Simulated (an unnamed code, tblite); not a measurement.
Cost and result up the ladder for C₁₈H₂₈N⁺, a doped nanocrystal cut from the lattice of diamond (N on an inner site) (47 atoms). The state is a singlet with charge 1. Geometry: PBE-D4/def2-SVP.

```tsv
atom	x (Å)	y (Å)	z (Å)
C1	-0.2895	-0.3075	1.4973
C2	2.8532	0.9306	0.0879
C3	-2.7253	0.2676	1.2246
C4	0.4142	1.4850	-0.1961
C5	-1.9436	-2.1062	0.8912
C6	1.1878	-0.8549	-0.5257
C7	-1.3090	-0.3247	-0.7705
C8	1.8127	0.9099	-2.2087
C9	-1.4384	0.5729	2.0099
C10	-0.6609	-1.7865	1.6778
C11	-3.0962	-1.2184	1.4018
C12	1.6896	1.7960	0.6004
C13	2.4645	-0.5463	0.2701
N14	0.0009	-0.0006	0.0013
C15	3.0926	1.2208	-1.4074
C16	-2.4596	0.5561	-0.2626
C17	0.6563	1.7779	-1.6838
C18	-1.6811	-1.8039	-0.5939
C19	1.4324	-0.5678	-2.0141
H20	0.6392	-0.0786	2.0440
H21	3.7699	1.1516	0.6706
H22	-3.5492	0.9128	1.5902
H23	-0.4259	2.0906	0.1798
H24	-2.2026	-3.1768	1.0157
H25	0.8958	-1.9076	-0.3833
H26	-1.1031	-0.1080	-1.8309
H27	1.9767	1.1157	-3.2855
H28	-1.5708	0.3334	3.0847
H29	-1.1835	1.6509	1.9742
H30	-0.8178	-1.9473	2.7639
H31	0.1710	-2.4613	1.3937
H32	-3.3007	-1.4360	2.4709
H33	-4.0294	-1.4475	0.8461
H34	1.5378	1.6715	1.6911
H35	1.9064	2.8732	0.4502
H36	2.3604	-0.8115	1.3411
H37	3.2579	-1.2122	-0.1265
H38	3.3825	2.2829	-1.5482
H39	3.9374	0.6076	-1.7847
H40	-2.2685	1.6328	-0.4429
H41	-3.3500	0.3048	-0.8745
H42	0.9102	2.8548	-1.7613
H43	-0.2633	1.6444	-2.2875
H44	-0.9112	-2.4786	-1.0182
H45	-2.5958	-1.9785	-1.1964
H46	2.2621	-1.2297	-2.3362
H47	0.5637	-0.8533	-2.6400
```

The unnamed code on 2 threads of AMD EPYC 7R13 on a shared host and a share (18 GiB) of an NVIDIA H100 80GB HBM3; xTB runs through tblite. Times are rough, summed over both states, and most runs start from the orbitals of an earlier one. PBE0-D4/def2-TZVP serves as the yardstick here, not as an exact answer. The other state is a doublet.

The xTB rows come from tblite. B3LYP takes the VWN-RPA correlation. Single mean-field runs in def2-TZVP are fitted with def2-universal-jkfit. HOMO above LUMO, or a gap near zero within one spin, warns that the state may not be the lowest or that an electron is smeared out.

Raw xTB energies of ions are shifted by several eV.

```
                           level  functions  wall time  vertical IE (eV)  difference from PBE0-D4/def2-TZVP (eV)                                     remarks
                        GFN2-xTB        104          –             16.44                                    3.41                                           –
                        GFN1-xTB        132          –             17.77                                    4.74                                           –
                PBE-D4/def2-TZVP        757       16 s             12.36                                   -0.67  gap within one spin near zero (+2 doublet)
B3LYP-D4/def2-TZVP (with forces)        757       18 s             13.04                                    0.01                                           –
 PBE0-D4/def2-TZVP (with forces)        757       19 s             13.03                                    0.00                                           –
```
